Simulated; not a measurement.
`COC1[SiH2][SiH2]1` from Hartree–Fock to CCSD(T)

```xyz
13

C     0.6070   -1.1590    1.6402
O     0.4508    0.1737    1.2288
C    -0.4265    0.3029    0.1551
Si   -0.0512   -0.2522   -1.6495
Si   -0.4675    1.8552   -0.9360
H    -0.3441   -1.5870    1.9844
H     0.9905   -1.7833    0.8207
H     1.3217   -1.1654    2.4637
H    -1.4604    0.0056    0.3945
H    -0.9843   -1.2026   -2.3021
H     1.3743   -0.5225   -1.9560
H    -1.7403    2.6127   -0.9999
H     0.7300    2.7220   -0.8439
```

The species carries charge 0 and has multiplicity 1. The geometry is a stationary point of PBE0-D4/def2-TZVP. It is one conformer, not always the lowest. Frozen core, restricted reference. CBS rows extrapolate triple and quadruple zeta; past MP2 they add the triple-zeta difference.

```tsv
basis	HF (Eh)	MP2 corr.	CCSD corr.	(T)	CCSD(T) total
def2-SVP	-732.73217	-0.66069	-0.72596	-0.02257	-733.48070
def2-TZVPP	?	?	?	-0.03662	?
def2-QZVPP	?	-0.88436	–	–	–
CBS(def2)	-733.14486	-0.92793	-0.98403	as TZ	-734.16551
```

**Question.** Fill in the withheld values. (An estimate is asked.)

**Answer.** Computed: def2-TZVPP HF (Eh): -733.11649; def2-TZVPP MP2 corr.: -0.82554; def2-TZVPP CCSD corr.: -0.88164; def2-TZVPP CCSD(T) total: -734.03475; def2-QZVPP HF (Eh): -733.14142.

Wall times of runs on this molecule (13 atoms): PBE0-D4/def2-SVP single point, 1.1 s; PBE0-D4/def2-TZVPP single point, 3.6 s; PBE0-D4/def2-QZVPP single point, 8 s; MP2/def2-QZVPP single point, 27 s; PBE0-D4/def2-TZVP vibrational analysis, 3 min; CCSD(T)/def2-TZVPP single point, 3.6 min. They ran on 4 threads of Intel Xeon 6975P-C. The hosts were shared, so the times are rough. The program was a development build.
